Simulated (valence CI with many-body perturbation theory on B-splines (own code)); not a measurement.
E1 transitions of Sg⁷⁴⁺

Computed by valence CI with perturbative core correlation (CI+MBPT): four valence electrons over a frozen Dirac-Fock core [Ar] 3d10, a basis of 11 s, 11 p, 10 d, 8 f, 5 g, 2 h functions for each j, with the one-electron correlation potential Σ1 (screened to all orders), the two-electron term Σ2, the three-electron term Σ3, Breit, model QED; selected single and double excitations, second order for the rest, scaled by the run's own slope (own B-spline code, finite nucleus).

The last digits are not significant, and no measured levels were compared; by estimate large intervals hold to a few tenths of a per cent, small ones and those within an open d or f shell to about a per cent. Among the levels kept, up to 590 cm⁻¹ of a level comes from second order outside the variational space, and about a tenth of that is noise between levels of different J, which matters for small intervals.

Lines 1 to 50 of 580 in falling wavelength, among levels below 2425.9 eV, chosen from the strongest by gf and those to the six lowest levels. Wavelengths and rates use the calculated energies. Electric multipoles are in the length gauge, E1 and E2 with the static RPA response of the core. Weak lines are less certain than strong ones. Lines between different terms over intervals too small for the method are left out, as are lines whose strength nearly cancels. Where a level lies close to another of its J and parity, the split of strength between their lines is uncertain. The highest levels of a list are the least certain.

Levels are named by their leading jj configuration (3d3/2^4 stands for four electrons in 3d with j = 3/2), which in mixed levels can hold well under half, so a name can repeat and another be missing. Letters in brackets count levels of one name in rising energy.

```
λ vac (Å)                           Upper                           Lower   A (s⁻¹)  S (a.u.)
    78.23          (4s 4p1/2 4d3/2^2) J=3              (4s^2 4d3/2^2) J=2  2.74e+10  4.53e-02
    73.55          (4s 4p1/2^2 4d3/2) J=2          (4s^2 4p1/2 4d3/2) J=1  2.95e+10  2.90e-02
    73.28      (4s 4p1/2 4p3/2 4d3/2) J=4          (4s^2 4p3/2 4d3/2) J=3  3.32e+10  5.81e-02
    72.83      (4s 4p1/2 4d3/2 4d5/2) J=5          (4s^2 4d3/2 4d5/2) J=4  3.67e+10  7.70e-02
    72.16       (4p1/2^2 4p3/2 4d3/2) J=3  (4s 4p1/2 4p3/2 4d3/2) J=2 [d]  2.14e+10  2.78e-02
    71.42  (4s 4p1/2 4p3/2 4f5/2) J=4 [b]          (4s^2 4p3/2 4f5/2) J=3  1.66e+10  2.69e-02
    70.98      (4s 4p1/2 4p3/2 4f5/2) J=5          (4s^2 4p3/2 4f5/2) J=4  4.05e+10  7.86e-02
    68.59          (4s 4p1/2 4d5/2^2) J=5              (4s^2 4d5/2^2) J=4  4.85e+10  8.49e-02
    68.14      (4s 4p1/2 4p3/2 4f7/2) J=6          (4s^2 4p3/2 4f7/2) J=5  5.58e+10  1.13e-01
    67.95  (4s 4p1/2 4d3/2 4d5/2) J=3 [b]          (4s^2 4d3/2 4d5/2) J=3  2.86e+10  3.10e-02
    67.94  (4s 4p1/2 4d3/2 4d5/2) J=3 [c]          (4s^2 4d3/2 4d5/2) J=2  2.35e+10  2.55e-02
    67.83  (4s 4p1/2 4p3/2 4d3/2) J=2 [b]          (4s^2 4p3/2 4d3/2) J=2  3.42e+10  2.63e-02
    67.68      (4s 4p1/2 4p3/2 4d5/2) J=5          (4s^2 4p3/2 4d5/2) J=4  4.51e+10  7.59e-02
    67.27  (4s 4p1/2 4p3/2 4f7/2) J=5 [b]          (4s^2 4p3/2 4f7/2) J=4  4.86e+10  8.03e-02
    67.04      (4s 4p1/2 4d5/2^2) J=3 [a]              (4s^2 4d5/2^2) J=2  5.20e+10  5.41e-02
    66.79          (4s 4p1/2^2 4p3/2) J=2          (4s^2 4p1/2 4p3/2) J=2  3.93e+10  2.89e-02
    66.75  (4s 4p1/2 4p3/2 4f7/2) J=4 [b]          (4s^2 4p3/2 4f7/2) J=3  3.77e+10  4.98e-02
    66.74  (4s 4p1/2 4p3/2 4f5/2) J=4 [a]          (4s^2 4d3/2 4d5/2) J=4  2.05e+10  2.70e-02
    66.44  (4s 4p1/2 4p3/2 4d5/2) J=4 [c]          (4s^2 4p3/2 4d5/2) J=3  3.36e+10  4.37e-02
    66.41          (4s 4p1/2^2 4f5/2) J=3          (4s^2 4p1/2 4f5/2) J=2  5.69e+10  5.76e-02
    66.40          (4s 4p1/2 4p3/2^2) J=3              (4s^2 4p3/2^2) J=2  4.57e+10  4.62e-02
    66.23       (4p1/2^2 4p3/2 4d5/2) J=4  (4s 4p1/2 4p3/2 4d5/2) J=3 [c]  3.27e+10  4.21e-02
    66.02          (4s 4p1/2^2 4d5/2) J=3          (4s^2 4p1/2 4d5/2) J=3  3.97e+10  3.94e-02
    65.85       (4p1/2^2 4p3/2 4d5/2) J=3  (4s 4p1/2 4p3/2 4d5/2) J=2 [d]  3.61e+10  3.56e-02
    65.52  (4s 4p1/2 4p3/2 4f5/2) J=3 [b]          (4s^2 4p3/2 4f5/2) J=3  3.30e+10  3.20e-02
    65.28  (4s 4p1/2 4p3/2 4f5/2) J=4 [c]          (4s^2 4p3/2 4f5/2) J=4  4.56e+10  5.64e-02
    65.25          (4s 4p1/2^2 4d5/2) J=3          (4s^2 4p1/2 4d5/2) J=2  5.44e+10  5.22e-02
    65.23  (4s 4p1/2 4p3/2 4f7/2) J=3 [b]          (4s^2 4p3/2 4f7/2) J=3  3.87e+10  3.71e-02
    65.17  (4s 4p1/2 4p3/2 4d5/2) J=3 [b]          (4s^2 4p3/2 4d5/2) J=2  3.57e+10  3.41e-02
    65.02      (4s 4p1/2 4d3/2^2) J=2 [b]              (4s^2 4d3/2^2) J=2  4.15e+10  2.82e-02
    64.88       (4p1/2^2 4p3/2 4d5/2) J=3  (4s 4p1/2 4p3/2 4d5/2) J=3 [d]  4.24e+10  4.00e-02
    64.87          (4s 4p1/2^2 4f7/2) J=4          (4s^2 4p1/2 4f7/2) J=4  4.49e+10  5.45e-02
    64.86  (4s 4p1/2 4p3/2 4d3/2) J=3 [c]          (4s^2 4p3/2 4d3/2) J=3  5.94e+10  5.60e-02
    64.76  (4s 4p1/2 4p3/2 4f5/2) J=3 [c]          (4s^2 4p3/2 4f5/2) J=2  3.53e+10  3.32e-02
    64.65          (4s 4p1/2^2 4f7/2) J=4          (4s^2 4p1/2 4f7/2) J=3  7.85e+10  9.42e-02
    64.49          (4s 4p1/2^2 4p3/2) J=2          (4s^2 4p1/2 4p3/2) J=1  4.36e+10  2.88e-02
    64.26      (4s 4p1/2 4d5/2^2) J=2 [b]              (4s^2 4d5/2^2) J=2  5.60e+10  3.66e-02
    64.15          (4s 4p1/2^2 4f5/2) J=2          (4s^2 4p1/2 4f5/2) J=3  7.05e+10  4.59e-02
    63.85       (4p1/2^2 4p3/2 4d5/2) J=4  (4s 4p1/2 4p3/2 4d5/2) J=4 [b]  2.76e+10  3.20e-02
    63.84       (4p1/2^2 4p3/2 4d3/2) J=2  (4s 4p1/2 4p3/2 4d3/2) J=2 [b]  4.71e+10  3.02e-02
    63.78          (4s 4p1/2^2 4d3/2) J=1          (4s^2 4p1/2 4d3/2) J=2  8.79e+10  3.38e-02
    63.71       (4p1/2^2 4p3/2 4d3/2) J=1  (4s 4p1/2 4p3/2 4d3/2) J=1 [c]  6.82e+10  2.61e-02
    63.69  (4s 4p1/2 4p3/2 4d5/2) J=2 [c]          (4s^2 4p3/2 4d5/2) J=1  5.61e+10  3.58e-02
    63.49  (4s 4p1/2 4p3/2 4f7/2) J=2 [c]          (4s^2 4p3/2 4f7/2) J=2  3.86e+10  2.44e-02
    63.32       (4p1/2^2 4p3/2 4d3/2) J=3  (4s 4p1/2 4p3/2 4d3/2) J=3 [c]  7.28e+10  6.39e-02
    63.31      (4s 4p1/2 4d5/2^2) J=4 [b]              (4s^2 4d5/2^2) J=4  5.15e+10  5.80e-02
    63.13  (4s 4p1/2 4p3/2 4d5/2) J=2 [b]          (4s^2 4p3/2 4d5/2) J=2  4.76e+10  2.96e-02
    62.72          (4s 4p1/2^2 4f7/2) J=3          (4s^2 4p1/2 4f7/2) J=4  8.99e+10  7.67e-02
    62.63      (4s 4p1/2 4d5/2^2) J=3 [b]              (4s^2 4d5/2^2) J=4  6.46e+10  5.48e-02
    62.23          (4s 4p1/2^2 4f5/2) J=3          (4s^2 4p1/2 4f5/2) J=3  5.24e+10  4.36e-02
```

The run behind this took 2.6 min (wall time) on one thread of Arm Neoverse V1. The host was shared with other jobs.
